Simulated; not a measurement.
Reactions of `[CH3][Mo]([NH2])(=[S])=[S]`.

Computed with an electronic-structure code on PBE0-D4/def2-TZVP structures; ΔE is electronic, products minus reactants. CCSD(T)/CBS adds triple-zeta CCSD(T) − MP2 to the extrapolated MP2 energy (def2 sets, frozen cores). This one scheme is used for every species. Functionals use def2-TZVPP. B3LYP here is the variant with VWN-RPA as its local correlation; programs differ in this. def2 core potentials past Kr. For Mo, Se outer-core shells are correlated without core-valence functions, which leaves a few kJ/mol of doubt a bond. Scalar relativity is left out up to krypton. Each species was taken in one conformer, which may not be the lowest.

| reaction | PBE0-D4 (kcal/mol) | CCSD/CBS(def2) (kcal/mol) | B3LYP-D4 (kcal/mol) | CCSD(T)/CBS(def2) (kcal/mol) |
| --- | --- | --- | --- | --- |
| `[CH3][Mo]([NH2])(=[S])=[S]` + HCl → `[NH2][Mo](=[S])(=[S])[Cl]` + CH₄ | -33.8 | -31.5 | -35.0 | -33.0 |
| `[CH3][Mo]([NH2])(=[S])=[S]` + H₂O → `[NH2][Mo]([OH])(=[S])=[S]` + CH₄ | -22.7 | -19.4 | -24.7 | -20.3 |
| `[CH3][Mo]([NH2])(=[S])=[S]` + H–F → `[CH3][Mo]([F])(=[S])=[S]` + NH₃ | -8.5 | -7.4 | -9.7 | -7.0 |
| `[CH3][Mo]([NH2])(=[S])=[S]` + HCl → `[CH3][Mo](=[S])(=[S])[Cl]` + NH₃ | -12.3 | -12.3 | -12.2 | -12.8 |
| `[CH3][Mo]([NH2])(=[S])=[S]` + H₂O → `[CH3][Mo]([OH])(=[S])=[S]` + NH₃ | -3.7 | -2.9 | -4.4 | -2.8 |
| `[CH3][Mo]([NH2])(=[S])=[S]` + `N=C(N)[SeH]` → `[NH2][Mo]([NH2])(=[S])=[S]` + `CC(=N)[SeH]` | -11.3 | -11.8 | -12.6 | -12.5 |
| `[CH3][Mo]([NH2])(=[S])=[S]` + NH₃ → `[NH2][Mo]([NH2])(=[S])=[S]` + CH₄ | -16.7 | -14.2 | -18.0 | -15.1 |
| `[CH3][Mo]([NH2])(=[S])=[S]` + H–F → `[NH2][Mo]([F])(=[S])=[S]` + CH₄ | -29.6 | -26.0 | -32.1 | -26.7 |

Largest T1 diagnostic: 0.025, for `[CH3][Mo]([F])(=[S])=[S]`, so its coupled-cluster energy is less sure.

Wall-clock times of runs on species here (2 to 10 atoms): PBE0-D4/def2-TZVPP single point (15 runs), 0.15 to 5.5 s each; B3LYP-D4/def2-TZVPP single point (15 runs), 0.25 to 8 s each; PBE0-D4/def2-TZVP relaxation (15 runs), 0.65 to 56 s each; PBE0-D4/def2-TZVP vibrational analysis (15 runs), 0.8 s to 3.4 min each; CCSD(T)/def2-TZVPP single point (15 runs), 0.25 s to 6.8 min each. They ran on 2 to 4 threads of various AMD EPYC, Arm Neoverse and Intel Xeon processors (where recorded). Some hosts were shared with other jobs. The program was a development build.
